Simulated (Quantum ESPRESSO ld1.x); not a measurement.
ld1.x (Quantum ESPRESSO 7.5) input

```
 &input
    atom='U',
    iswitch=1,
    rel=1,
    lsd=1,
    dft='PZ',
    config='[Ar] 3d3',
    verbosity='high',
    prefix='ld1',
    max_out_wfc=37,
    file_charge='ld1.rho',
 /
```

Output (excerpt):

```
     Program LD1 v.7.5 starts

     --------------------------- All-electron run ----------------------------

     scalar relativistic calculation

     atomic number is 92.00
     dft =PZ   lsd =1 sic =0 latt =0  beta=0.20 tr2=1.0E-14
     Exchange-correlation= PZ
                           (   1   1   0   0   0   0   0)
     mesh =2141 r(mesh) =  99.30654 a.u. xmin = -8.00 dx = 0.00800
     1 Ry =  13.60569312 eV, c = 137.03599908

     n l     nl                  e(Ry)          e(Ha)          e(eV)
     1 0     1S 1( 1.00)   -8946.430796006   -4473.215398003-121722.3919566
     2 0     2S 1( 1.00)   -2003.739529989   -1001.869764994 -27262.2651434
     2 1     2P 1( 3.00)   -1734.544967334    -867.272483667 -23599.6865336
     3 0     3S 1( 1.00)    -768.604003530    -384.302001765 -10457.3902051
     3 1     3P 1( 3.00)    -691.852933503    -345.926466752  -9413.1386995
     3 2     3D 1( 3.00)    -635.447855797    -317.723927898  -8645.7085216
     1 0     1S 2( 1.00)   -8946.383511065   -4473.191755533-121721.7486122
     2 0     2S 2( 1.00)   -2002.272676299   -1001.136338149 -27242.3075823
     2 1     2P 2( 3.00)   -1733.269601823    -866.634800912 -23582.3343018
     3 0     3S 2( 1.00)    -766.808012699    -383.404006350 -10432.9545050
     3 1     3P 2( 3.00)    -690.108531743    -345.054265872  -9389.4049045
     3 2     3D 2( 0.00)    -633.285327039    -316.642663520  -8616.2858190

     final scf error:  4.1E-15 reached in  21 iterations

     Etot =  -44527.666244 Ry,  -22263.833122 Ha, -605829.762397 eV
     Total magnetization:    3.00 Bohr mag.

     Ekin =   54170.306485 Ry,   27085.153242 Ha,  737024.566408 eV
     Encl = -103006.767040 Ry,  -51503.383520 Ha,-1401478.461934 eV
     Eh   =    4799.950725 Ry,    2399.975362 Ha,   65306.656563 eV
     Exc  =    -491.156413 Ry,    -245.578207 Ha,   -6682.523433 eV
```

Run on one thread of a shared host, so times are rough (Intel(R) Xeon(R) Processor @ 2.60GHz): 0.61 s of CPU time, 0.64 s wall, 21 iterations on 2141 mesh points.
